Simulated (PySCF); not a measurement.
Input for PySCF:
```python
from pyscf import gto, scf, dft, solvent

mol = gto.Mole()
mol.atom = '''
    B    -0.000000   -0.000000   -1.165988
    Cl    0.000000    0.000000    0.342938
'''
mol.basis = '6-31g*'
mol.charge = 1
mol.spin = 1
mol.verbose = 4
mol.build()

mf = dft.UKS(mol)
mf.xc = 'pbe'
mf = mf.PCM()
mf.with_solvent.method = 'IEF-PCM'
mf.with_solvent.eps = 32.613
mf.kernel()
```

**Question.** Predict the HOMO energy from PySCF with PBE/6-31G*, IEF-PCM(methanol).

**Answer.** -10.32 eV

**Question.** Predict the number of basis functions from PBE/6-31G*, IEF-PCM(methanol).

**Answer.** 32

**Question.** Give the total energy at the level PBE/6-31G*, IEF-PCM(methanol).

**Answer.** -484.464754 Ha

**Question.** Estimate the <S^2> that PBE/6-31G*, IEF-PCM(methanol) returns for this input.

**Answer.** 0.758

**Question.** What is the computed Mulliken (on the basis functions themselves) charges in atom order (PBE/6-31G*, IEF-PCM(methanol))?

**Answer.** B1 0.50, Cl2 0.50

**Question.** What is the computed nuclear repulsion energy (PBE/6-31G*, IEF-PCM(methanol))?

**Answer.** 29.8093 Eh

These values belong to the state on which the SCF converged, which isn't shown to be the lowest.
